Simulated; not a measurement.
# Nudged elastic band run: ClF2H6NOSi

Input file:

```yaml
crystal:
  periodic: [false, false, false]
  atoms:
    - { symbol: Si, position_ang: [-0.536646, 0.927343, -0.824552] }
    - { symbol: Cl, position_ang: [1.557073, 0.892823, -1.21794] }
    - { symbol: F, position_ang: [-1.609243, 0.389035, -1.918221] }
    - { symbol: F, position_ang: [-0.992984, 0.998918, 0.750877] }
    - { symbol: H, position_ang: [-0.670666, 2.374963, -1.114464] }
    - { symbol: H, position_ang: [0.278804, -1.134934, 0.437819] }
    - { symbol: "N", position_ang: [-0.308632, -1.038255, -0.410286] }
    - { symbol: H, position_ang: [1.872177, -0.06533, 1.660266] }
    - { symbol: O, position_ang: [1.082572, -0.520405, 1.985744] }
    - { symbol: H, position_ang: [-1.21664, -1.463401, -0.226174] }
    - { symbol: H, position_ang: [0.123417, -1.546237, -1.179567] }
    - { symbol: H, position_ang: [0.420771, 0.18558, 2.056497] }
basis:
  gaussian: { orbitals: "6-31G*" }
hamiltonian:
  xc: pbe0
neb:
  order_check: false
  images: 5
  f_tol: 0.03
  max_iterations: 60
  initial_path: linear
  final_atoms:
    - { symbol: Si, position_ang: [-1.32059864, 0.72484385, -0.81655142] }
    - { symbol: Cl, position_ang: [2.84999917, 0.20567604, -0.44191736] }
    - { symbol: F, position_ang: [-2.3455491, 0.64365865, -2.03976466] }
    - { symbol: F, position_ang: [-2.2143278, 1.03549597, 0.47150176] }
    - { symbol: H, position_ang: [-0.33588861, 1.79421434, -1.03914709] }
    - { symbol: H, position_ang: [0.35368317, -0.68539311, 1.17025271] }
    - { symbol: "N", position_ang: [-0.49367242, -0.75919573, -0.5280531] }
    - { symbol: H, position_ang: [2.17468528, -0.10930162, 0.68500744] }
    - { symbol: O, position_ang: [1.10915856, -0.55599501, 1.79297525] }
    - { symbol: H, position_ang: [-1.02250799, -1.62423179, -0.57943109] }
    - { symbol: H, position_ang: [0.38528629, -0.85697744, -1.03389485] }
    - { symbol: H, position_ang: [0.8597351, 0.18730585, 2.35902142] }
```

Command:

```bash
$ dft run input.yaml --threads 2 --pin off --max-ram 3072MiB --backend cpu --events-out ev --progress --plain --runs-dir out
```

Output, in part (warnings, iteration lines, the closing report on the highest movable image, with atoms numbered from 0):

```
NEB end point (image 0): max|allowed force component| = 5.239e-3 eV/Å (the criterion of neb.relax_end_points is 1.000e-2)
NEB end point (image 6): max|allowed force component| = 1.340e-2 eV/Å (the criterion of neb.relax_end_points is 1.000e-2)
NEB iter   1: max|band force component| = 4.912e0 eV/Å  barrier→ = 2.7548 eV  barrier← = 2.1619 eV  Δτ_max = 0.2000 Å  (185 SCF iters)
NEB iter   2: max|band force component| = 1.788e0 eV/Å  barrier→ = 1.2601 eV  barrier← = 0.6671 eV  Δτ_max = 0.2000 Å  (140 SCF iters)
NEB iter   3: max|band force component| = 2.419e0 eV/Å  barrier→ = 1.0487 eV  barrier← = 0.4557 eV  Δτ_max = 0.0998 Å  (138 SCF iters)
NEB iter   4: max|band force component| = 4.548e-1 eV/Å  barrier→ = 0.9445 eV  barrier← = 0.3516 eV  CI = image 3  Δτ_max = 0.2000 Å  (142 SCF iters)
NEB iter   5: max|band force component| = 7.629e-1 eV/Å  barrier→ = 0.9430 eV  barrier← = 0.3501 eV  CI = image 3  Δτ_max = 0.1003 Å  (141 SCF iters)
NEB iter   6: max|band force component| = 3.544e-1 eV/Å  barrier→ = 0.9107 eV  barrier← = 0.3178 eV  CI = image 3  Δτ_max = 0.2000 Å  (142 SCF iters)
NEB iter   7: max|band force component| = 7.352e-1 eV/Å  barrier→ = 0.8963 eV  barrier← = 0.3034 eV  CI = image 3  Δτ_max = 0.1009 Å  (142 SCF iters)
NEB iter   8: max|band force component| = 3.319e-1 eV/Å  barrier→ = 0.8865 eV  barrier← = 0.2936 eV  CI = image 3  Δτ_max = 0.2000 Å  (141 SCF iters)
NEB iter   9: max|band force component| = 3.106e-1 eV/Å  barrier→ = 0.8844 eV  barrier← = 0.2915 eV  CI = image 3  Δτ_max = 0.0710 Å  (139 SCF iters)
NEB iter  10: max|band force component| = 2.581e-1 eV/Å  barrier→ = 0.8704 eV  barrier← = 0.2774 eV  CI = image 3  Δτ_max = 0.1716 Å  (141 SCF iters)
NEB iter  11: max|band force component| = 2.164e-1 eV/Å  barrier→ = 0.8576 eV  barrier← = 0.2647 eV  CI = image 3  Δτ_max = 0.0944 Å  (142 SCF iters)
NEB iter  12: max|band force component| = 2.494e-1 eV/Å  barrier→ = 0.8468 eV  barrier← = 0.2539 eV  CI = image 3  Δτ_max = 0.0473 Å  (141 SCF iters)
NEB iter  13: max|band force component| = 1.553e-1 eV/Å  barrier→ = 0.8411 eV  barrier← = 0.2482 eV  CI = image 3  Δτ_max = 0.0473 Å  (141 SCF iters)
NEB iter  14: max|band force component| = 1.293e-1 eV/Å  barrier→ = 0.8355 eV  barrier← = 0.2426 eV  CI = image 3  Δτ_max = 0.0472 Å  (142 SCF iters)
NEB iter  15: max|band force component| = 1.260e-1 eV/Å  barrier→ = 0.8299 eV  barrier← = 0.2370 eV  CI = image 3  Δτ_max = 0.0472 Å  (142 SCF iters)
NEB iter  16: max|band force component| = 1.196e-1 eV/Å  barrier→ = 0.8241 eV  barrier← = 0.2312 eV  CI = image 3  Δτ_max = 0.0472 Å  (143 SCF iters)
NEB iter  17: max|band force component| = 1.125e-1 eV/Å  barrier→ = 0.8180 eV  barrier← = 0.2251 eV  CI = image 3  Δτ_max = 0.0472 Å  (142 SCF iters)
NEB iter  18: max|band force component| = 1.378e-1 eV/Å  barrier→ = 0.8116 eV  barrier← = 0.2187 eV  CI = image 3  Δτ_max = 0.0472 Å  (138 SCF iters)
NEB iter  19: max|band force component| = 1.632e-1 eV/Å  barrier→ = 0.8049 eV  barrier← = 0.2120 eV  CI = image 3  Δτ_max = 0.0472 Å  (136 SCF iters)
NEB iter  20: max|band force component| = 1.882e-1 eV/Å  barrier→ = 0.7979 eV  barrier← = 0.2049 eV  CI = image 3  Δτ_max = 0.0945 Å  (136 SCF iters)
NEB iter  21: max|band force component| = 2.434e-1 eV/Å  barrier→ = 0.7835 eV  barrier← = 0.1906 eV  CI = image 3  Δτ_max = 0.0946 Å  (141 SCF iters)
NEB iter  22: max|band force component| = 2.963e-1 eV/Å  barrier→ = 0.7700 eV  barrier← = 0.1771 eV  CI = image 3  Δτ_max = 0.0945 Å  (143 SCF iters)
NEB iter  23: max|band force component| = 2.798e-1 eV/Å  barrier→ = 0.7574 eV  barrier← = 0.1645 eV  CI = image 3  Δτ_max = 0.0527 Å  (142 SCF iters)
NEB iter  24: max|band force component| = 1.455e-1 eV/Å  barrier→ = 0.7485 eV  barrier← = 0.1556 eV  CI = image 3  Δτ_max = 0.0568 Å  (131 SCF iters)
NEB iter  25: max|band force component| = 1.024e-1 eV/Å  barrier→ = 0.7462 eV  barrier← = 0.1533 eV  CI = image 3  Δτ_max = 0.0321 Å  (124 SCF iters)
NEB iter  26: max|band force component| = 7.284e-2 eV/Å  barrier→ = 0.7452 eV  barrier← = 0.1523 eV  CI = image 3  Δτ_max = 0.0175 Å  (132 SCF iters)
NEB iter  27: max|band force component| = 3.816e-2 eV/Å  barrier→ = 0.7450 eV  barrier← = 0.1521 eV  CI = image 3  Δτ_max = 0.0133 Å  (115 SCF iters)
NEB iter  28: max|band force component| = 2.694e-2 eV/Å  barrier→ = 0.7449 eV  barrier← = 0.1520 eV  CI = image 3  Δτ_max = 0.0000 Å  (245 SCF iters)
Total energy: -29455.43368787 eV, -1082.4672224192 hartree
Atom 0 at    -0.928064     0.683534    -0.716284 Å, force    -0.010080    -0.005750    -0.005305 eV/Å
Atom 1 at     1.924623     1.124336    -0.427549 Å, force     0.002591     0.000809    -0.005616 eV/Å
Atom 2 at    -2.481548     0.309661    -0.919814 Å, force     0.005849     0.003502    -0.001263 eV/Å
Atom 3 at    -0.922500     1.342736     0.747985 Å, force     0.000563    -0.001084     0.008766 eV/Å
Atom 4 at    -0.564212     1.555339    -1.832336 Å, force    -0.000894    -0.002689     0.000478 eV/Å
Atom 5 at     0.394196    -0.905824     0.795174 Å, force     0.001355     0.002431    -0.000511 eV/Å
Atom 6 at    -0.232165    -0.945649    -0.545232 Å, force     0.004538     0.010151    -0.005712 eV/Å
Atom 7 at     1.601687     0.136406     0.983090 Å, force    -0.002342    -0.008363     0.004990 eV/Å
Atom 8 at     1.045579    -0.559486     1.611114 Å, force    -0.000568     0.006434    -0.002859 eV/Å
Atom 9 at    -0.914471    -1.680788    -0.722369 Å, force    -0.000134    -0.000958     0.003337 eV/Å
Atom 10 at     0.587751    -1.079475    -1.136260 Å, force     0.000697    -0.002169     0.003119 eV/Å
Atom 11 at     0.489129     0.019310     2.162480 Å, force    -0.001574    -0.002313     0.000576 eV/Å
Dipole moment:    -0.538366    -0.806514     0.198821 e Å
```

The forces met the threshold. A structure lower than the last end lies on the path between it and the top, so the climb from that side starts below the end, which may itself be a saddle point or a shallow side well. The order of the stationary point at the top wasn't checked. The orbitals stay closed-shell, which can raise the energy where a bond breaks towards radicals; this wasn't checked here.

Final band (atoms are numbered from 1 in the order of the input):

```tsv
image	path coordinate (Å)	energy (kJ/mol)	Si1–Cl2 (Å)	H6–N7 (Å)	H8–O9 (Å)
0	0.00	0.0	2.13	1.04	0.97
1	1.02	14.7	2.20	1.04	0.97
2	2.03	16.2	2.27	1.06	0.97
3	3.05	71.9	2.90	1.48	1.09
4	4.12	54.1	3.75	1.96	1.58
5	5.18	56.0	4.04	1.93	1.60
6	6.25	57.2	4.22	1.90	1.60
```

The run took 6 min on 2 threads of AMD EPYC 7R13 Processor (Zen 3) (shared host), peak memory 0.3 GiB.
